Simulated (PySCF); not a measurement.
# Polarisability and C₆ of Ra⁺ (radium, charge +1)

[Rn] 6d1, 2D determinant (an excited configuration). All numbers are calculated (PySCF 2.14, the spin-free X2C one-electron Hamiltonian (Gaussian nucleus), in aug-cc-pwCVTZ-X2C with one added diffuse shell each of s, p, d, f type (13s12p10d6f, 141 functions)). Coupled (time-dependent) response in atomic units; α is the mean over directions.

| method | mean α (bohr³) | α xx, yy, zz | C₆ (like pair) | S(−4) |
| --- | --- | --- | --- | --- |
| B97-3 | 103.4 | 137.6, 137.6, 34.97 | 843.0 | 24450 |

S(−4) is the Cauchy moment in α(ω) = α(0) + S(−4) ω² + …

Spin-orbit coupling is absent.

α(iu) at B97-3:

```tsv
u (hartree)	α(iu) (bohr³)
0	103.4
0.0500	70.45
0.100	45.94
0.200	27.85
0.300	20.47
0.500	13.55
0.750	9.225
1.00	6.707
1.50	4.040
2.00	2.742
3.00	1.546
5.00	0.7072
```

A single London oscillator, α(iu) = α/(1 + u²/ω²), gives C₆ = (3/4) ω α². Matching the computed C₆ needs ω = 4 × 843.0 / (3 × 103.4²) = 0.105 hartree.

For an ion, C₆ is the dispersion term alone; charge-induced terms of lower order in 1/R come first.

The components differ because the open shell of this determinant is not spherical; for a pure term their mean is the scalar polarisability.

Spin-orbit coupling, absent here, splits the open shell strongly.

The PySCF run behind this took 4.4 min of wall time on one thread of Arm Neoverse N1. The host was shared with other jobs. Work shared with other runs, such as the integrals, isn't counted.
